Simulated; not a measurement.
# Nudged elastic band run: Cl₂FH₃HfO

input.yaml

```yaml
crystal:
  periodic: [false, false, false]
  atoms:
    - { symbol: Hf, position_ang: [-0.258116, 0.83037, -0.278729] }
    - { symbol: F, position_ang: [0.97769, 0.274524, -1.617295] }
    - { symbol: Cl, position_ang: [-2.341466, -0.224516, -0.58091] }
    - { symbol: Cl, position_ang: [-0.537477, 3.156078, -0.455163] }
    - { symbol: O, position_ang: [0.432226, 0.440023, 1.439333] }
    - { symbol: H, position_ang: [0.763102, -2.248995, -0.622136] }
    - { symbol: H, position_ang: [0.177354, -2.471891, -0.190663] }
    - { symbol: H, position_ang: [0.786785, 0.244409, 2.305463] }
basis:
  gaussian: { orbitals: def2-SVP }
hamiltonian:
  xc: pbe0
  dispersion: d4
neb:
  order_check: false
  images: 9
  f_tol: 0.05
  max_iterations: 23
  spring: 50.0
  final_atoms:
    - { symbol: Hf, position_ang: [-0.26132778, 0.83696073, -0.27681132] }
    - { symbol: F, position_ang: [1.03059234, 0.43496581, -1.61556601] }
    - { symbol: Cl, position_ang: [-0.73316171, 3.13599017, -0.38056593] }
    - { symbol: Cl, position_ang: [-2.24928743, -0.37242146, -0.64652056] }
    - { symbol: O, position_ang: [0.44327944, 0.43940214, 1.43378384] }
    - { symbol: H, position_ang: [0.86223912, -2.29789177, -0.49097258] }
    - { symbol: H, position_ang: [0.12758943, -2.4164113, -0.32984494] }
    - { symbol: H, position_ang: [0.78017458, 0.23940769, 2.30639749] }
  initial_path:
    images:
      - { positions_ang: [[-0.258116, 0.83037, -0.278729], [0.97769, 0.274524, -1.617295], [-2.341466, -0.224516, -0.58091], [-0.537477, 3.156078, -0.455163], [0.432226, 0.440023, 1.439333], [0.763102, -2.248995, -0.622136], [0.177354, -2.471891, -0.190663], [0.786785, 0.244409, 2.305463]] }
      - { positions_ang: [[-0.29062923, 0.7438374, -0.21802014], [1.000885, 0.01281508, -1.58055097], [-2.22872486, -0.10728107, -0.82543457], [-0.69783119, 2.99799326, -0.18968383], [0.55641796, 0.45766225, 1.38351129], [0.70282835, -2.14562016, -0.63179803], [0.10734981, -2.39354714, -0.15285054], [0.84980215, 0.43414237, 2.2147268]] }
      - { positions_ang: [[-0.32314246, 0.65730481, -0.15731129], [1.02408001, -0.24889384, -1.54380695], [-2.11598371, 0.00995387, -1.06995915], [-0.85818537, 2.83990852, 0.07579535], [0.68060993, 0.4753015, 1.32768958], [0.64255469, -2.04224532, -0.64146005], [0.03734563, -2.31520328, -0.11503809], [0.9128193, 0.62387574, 2.1239906]] }
      - { positions_ang: [[-0.35565569, 0.57077221, -0.09660243], [1.04727501, -0.51060276, -1.50706292], [-2.00324257, 0.1271888, -1.31448372], [-1.01853956, 2.68182378, 0.34127452], [0.80480189, 0.49294075, 1.27186787], [0.58228104, -1.93887048, -0.65112208], [-0.03265856, -2.23685942, -0.07722563], [0.97583645, 0.81360911, 2.03325439]] }
      - { positions_ang: [[-0.38816892, 0.48423961, -0.03589357], [1.07047002, -0.77231167, -1.4703189], [-1.89050142, 0.24442374, -1.55900829], [-1.17889375, 2.52373905, 0.60675369], [0.92899385, 0.51058, 1.21604616], [0.52200738, -1.83549564, -0.6607841], [-0.10266275, -2.15851556, -0.03941317], [1.03885359, 1.00334248, 1.94251819]] }
      - { positions_ang: [[-0.42068215, 0.39770701, 0.02481528], [1.09366502, -1.03402059, -1.43357487], [-1.77776028, 0.36165867, -1.80353286], [-1.33924794, 2.36565431, 0.87223286], [1.05318582, 0.52821925, 1.16022445], [0.46173373, -1.7321208, -0.67044613], [-0.17266694, -2.0801717, -0.00160072], [1.10187074, 1.19307585, 1.85178199]] }
      - { positions_ang: [[-0.38881128, 0.48555776, -0.03551004], [1.08105048, -0.74022331, -1.4699731], [-1.56884056, 0.91652497, -1.51893948], [-1.52125583, 1.81803916, 0.56848218], [0.93120454, 0.51045583, 1.21493633], [0.54183481, -1.845275, -0.63455142], [-0.11261566, -2.14741962, -0.06724956], [1.03753151, 1.00234221, 1.94270509]] }
      - { positions_ang: [[-0.3569404, 0.5734085, -0.09583536], [1.06843595, -0.44642603, -1.50637133], [-1.35992085, 1.47139127, -1.23434609], [-1.70326373, 1.270424, 0.26473149], [0.80922327, 0.49269241, 1.2696482], [0.62193589, -1.95842919, -0.59865671], [-0.05256439, -2.21466754, -0.1328984], [0.97319228, 0.81160858, 2.03362819]] }
      - { positions_ang: [[-0.32506953, 0.66125924, -0.15616068], [1.05582141, -0.15262875, -1.54276955], [-1.15100114, 2.02625757, -0.9497527], [-1.88527163, 0.72280885, -0.03901919], [0.68724199, 0.47492898, 1.32436008], [0.70203696, -2.07158338, -0.562762], [0.00748688, -2.28191546, -0.19854725], [0.90885304, 0.62087495, 2.12455129]] }
      - { positions_ang: [[-0.29319865, 0.74910998, -0.216486], [1.04320688, 0.14116853, -1.57916778], [-0.94208142, 2.58112387, -0.66515931], [-2.06727953, 0.1751937, -0.34276987], [0.56526072, 0.45716556, 1.37907196], [0.78213804, -2.18473758, -0.52686729], [0.06753815, -2.34916338, -0.26419609], [0.84451381, 0.43014132, 2.21547439]] }
      - { positions_ang: [[-0.26132778, 0.83696073, -0.27681132], [1.03059234, 0.43496581, -1.61556601], [-0.73316171, 3.13599017, -0.38056593], [-2.24928743, -0.37242146, -0.64652056], [0.44327944, 0.43940214, 1.43378384], [0.86223912, -2.29789177, -0.49097258], [0.12758943, -2.4164113, -0.32984494], [0.78017458, 0.23940769, 2.30639749]] }
```

Launched with:

```bash
$ dft run input.yaml --threads 2 --pin off --max-ram 3072MiB --backend cpu --events-out ev --progress --plain --runs-dir out
```

Output, in part (warnings, iteration lines):

```
NEB end point (image 0): max|allowed force component| = 1.833e-2 eV/Å (the criterion of neb.relax_end_points is 1.000e-2)
NEB end point (image 10): max|allowed force component| = 3.733e-2 eV/Å (the criterion of neb.relax_end_points is 1.000e-2)
NEB iter   1: max|band force component| = 7.835e1 eV/Å  barrier→ = 42.5686 eV  barrier← = 42.5685 eV  Δτ_max = 0.1983 Å  (326 SCF iters)
NEB iter   2: max|band force component| = 6.462e1 eV/Å  barrier→ = 31.3042 eV  barrier← = 31.3042 eV  Δτ_max = 0.2000 Å  (336 SCF iters)
NEB iter   3: max|band force component| = 3.939e1 eV/Å  barrier→ = 18.2630 eV  barrier← = 18.2629 eV  Δτ_max = 0.2000 Å  (325 SCF iters)
NEB iter   4: max|band force component| = 1.957e1 eV/Å  barrier→ = 8.4913 eV  barrier← = 8.4912 eV  Δτ_max = 0.2000 Å  (320 SCF iters)
NEB iter   5: max|band force component| = 8.920e0 eV/Å  barrier→ = 4.0947 eV  barrier← = 4.0947 eV  Δτ_max = 0.2000 Å  (299 SCF iters)
NEB iter   6: max|band force component| = 3.613e0 eV/Å  barrier→ = 2.3770 eV  barrier← = 2.3769 eV  Δτ_max = 0.2000 Å  (304 SCF iters)
NEB iter   7: max|band force component| = 1.548e0 eV/Å  barrier→ = 2.0672 eV  barrier← = 2.0671 eV  Δτ_max = 0.2000 Å  (301 SCF iters)
NEB iter   8: max|band force component| = 2.475e0 eV/Å  barrier→ = 1.9548 eV  barrier← = 1.9548 eV  Δτ_max = 0.1001 Å  (304 SCF iters)
NEB iter   9: max|band force component| = 8.926e-1 eV/Å  barrier→ = 1.8909 eV  barrier← = 1.8909 eV  Δτ_max = 0.1998 Å  (284 SCF iters)
NEB iter  10: max|band force component| = 6.002e-1 eV/Å  barrier→ = 1.8659 eV  barrier← = 1.8659 eV  Δτ_max = 0.1910 Å  (286 SCF iters)
NEB iter  11: max|band force component| = 1.149e0 eV/Å  barrier→ = 1.8468 eV  barrier← = 1.8467 eV  Δτ_max = 0.1003 Å  (280 SCF iters)
NEB iter  12: max|band force component| = 4.521e-1 eV/Å  barrier→ = 1.8225 eV  barrier← = 1.8225 eV  CI = image 5  Δτ_max = 0.1998 Å  (281 SCF iters)
NEB iter  13: max|band force component| = 2.822e-1 eV/Å  barrier→ = 1.8238 eV  barrier← = 1.8238 eV  CI = image 5  Δτ_max = 0.1917 Å  (278 SCF iters)
NEB iter  14: max|band force component| = 2.107e-1 eV/Å  barrier→ = 1.8158 eV  barrier← = 1.8158 eV  CI = image 5  Δτ_max = 0.2000 Å  (282 SCF iters)
NEB iter  15: max|band force component| = 1.919e-1 eV/Å  barrier→ = 1.8055 eV  barrier← = 1.8055 eV  CI = image 5  Δτ_max = 0.1016 Å  (281 SCF iters)
NEB iter  16: max|band force component| = 1.826e-1 eV/Å  barrier→ = 1.7968 eV  barrier← = 1.7967 eV  CI = image 5  Δτ_max = 0.1014 Å  (282 SCF iters)
NEB iter  17: max|band force component| = 1.419e-1 eV/Å  barrier→ = 1.7913 eV  barrier← = 1.7912 eV  CI = image 5  Δτ_max = 0.1000 Å  (281 SCF iters)
NEB iter  18: max|band force component| = 1.526e-1 eV/Å  barrier→ = 1.7881 eV  barrier← = 1.7880 eV  CI = image 5  Δτ_max = 0.0501 Å  (283 SCF iters)
NEB iter  19: max|band force component| = 1.850e-1 eV/Å  barrier→ = 1.7855 eV  barrier← = 1.7854 eV  CI = image 5  Δτ_max = 0.0250 Å  (282 SCF iters)
NEB iter  20: max|band force component| = 1.556e-1 eV/Å  barrier→ = 1.7841 eV  barrier← = 1.7841 eV  CI = image 5  Δτ_max = 0.0250 Å  (287 SCF iters)
NEB iter  21: max|band force component| = 1.416e-1 eV/Å  barrier→ = 1.7828 eV  barrier← = 1.7827 eV  CI = image 5  Δτ_max = 0.0250 Å  (288 SCF iters)
NEB iter  22: max|band force component| = 1.372e-1 eV/Å  barrier→ = 1.7813 eV  barrier← = 1.7812 eV  CI = image 5  Δτ_max = 0.0251 Å  (287 SCF iters)
NEB iter  23: max|band force component| = 1.323e-1 eV/Å  barrier→ = 1.7797 eV  barrier← = 1.7797 eV  CI = image 5  Δτ_max = 0.0500 Å  (287 SCF iters)
Error: NEB band did not converge after 23 iterations: max|band force component| = 1.32e-1 eV/Å (threshold 5.0e-2); raise `neb.max_iterations` in a new run, which can start from the last band evaluated (`neb.initial_path`, with `crystal.atoms` and `neb.final_atoms` set to its first and last images), …
```

The run ended unconverged. The band didn't meet its force threshold, so its energies are provisional: the largest band force was still 0.13 eV/Å, and over the last iterations the top stayed at 1.78 eV.

Final band:

```json
{"image": "0", "path coordinate (Å)": "0.00", "energy (kcal/mol)": "0.0"}
{"image": "1", "path coordinate (Å)": "1.36", "energy (kcal/mol)": "0.4"}
{"image": "2", "path coordinate (Å)": "2.72", "energy (kcal/mol)": "1.2"}
{"image": "3", "path coordinate (Å)": "4.08", "energy (kcal/mol)": "6.4"}
{"image": "4", "path coordinate (Å)": "5.44", "energy (kcal/mol)": "23.1"}
{"image": "5", "path coordinate (Å)": "6.80", "energy (kcal/mol)": "41.0"}
{"image": "6", "path coordinate (Å)": "7.78", "energy (kcal/mol)": "29.9"}
{"image": "7", "path coordinate (Å)": "8.76", "energy (kcal/mol)": "12.2"}
{"image": "8", "path coordinate (Å)": "9.74", "energy (kcal/mol)": "4.3"}
{"image": "9", "path coordinate (Å)": "10.72", "energy (kcal/mol)": "0.5"}
{"image": "10", "path coordinate (Å)": "11.70", "energy (kcal/mol)": "0.0"}
```

The run took 15 min on 2 threads of AMD EPYC 7R13 Processor (Zen 3) (shared host), peak memory 0.32 GiB.
